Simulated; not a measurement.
Ideal-gas functions of CH₅GeO₂ (`C[O][GeH][OH]`) radical at 600 K and 1 bar, from a frequency run at PBE0-D4/def2-TZVP.

Molar mass 121.66 g/mol, point group C1 (symmetry number 1), electronic degeneracy 2, moments of inertia 57.109, 142.511, 188.063 u Å². Harmonic wavenumbers (cm⁻¹, unscaled): 78, 95, 181, 197, 289, 602, 617, 672, 685, 887, 1122, 1174, 1194, 1469, 1492, 1497, 2051, 3004, 3064, 3108, 3898.

Use S(trans) = R[1.5 ln M + 2.5 ln T − 1.1517]; rotational temperatures θ = 24.2544 K / I; S(rot) = R[ln(√π/σ · √(T³/θAθBθC)) + 1.5]; for each mode x = 1.438777 ν̃/T, S = R[x/(eˣ − 1) − ln(1 − e⁻ˣ)] and H = RT x/(eˣ − 1); 1 cm⁻¹ = 0.0119627 kJ/mol; R = 8.31446 J/(mol·K).

Problem. By hand: the entropy, in J/(mol·K).

Solution. Translation 183.3. Rotation: θ = 0.4247, 0.1702, 0.129 K, giving 116.4. Vibration, mode by mode: 22.27, 20.63, 15.32, 14.63, 11.53, 5.95, 5.78, 5.19, 5.06, 3.45, 2.21, 2.00, 1.93, 1.14, 1.09, 1.08, 0.36, 0.05, 0.04, 0.04, 0.01, in all 119.8. Electronic 5.8. Sum 425.3 J/(mol·K).

Problem. By hand: H − E and G − E in kJ/mol, counted from the electronic energy.

Solution. Zero-point energy ½ × 27376 × 0.0119627 = 163.7; thermal vibration 34.7; translation, rotation and pV give 4 RT = 20.0. H − E = 218.4 kJ/mol, and G − E = 218.4 − 600 × 425.3/1000 = -36.8 kJ/mol.

Vibration gives 28 % of the entropy, 42.9 J/(mol·K) of it from the modes under 150 cm⁻¹: soft modes count most, and the harmonic formula is weakest for them. The sum counts one conformer and one mirror image; others add a mixing term.

Wall-clock times of runs on this molecule (9 atoms): PBE0-D4/def2-TZVP relaxation, 24 s; PBE0-D4/def2-TZVP vibrational analysis, 67 s. They ran on 4 threads of Intel Xeon 6975P-C. The hosts were shared, and the program was a development build.
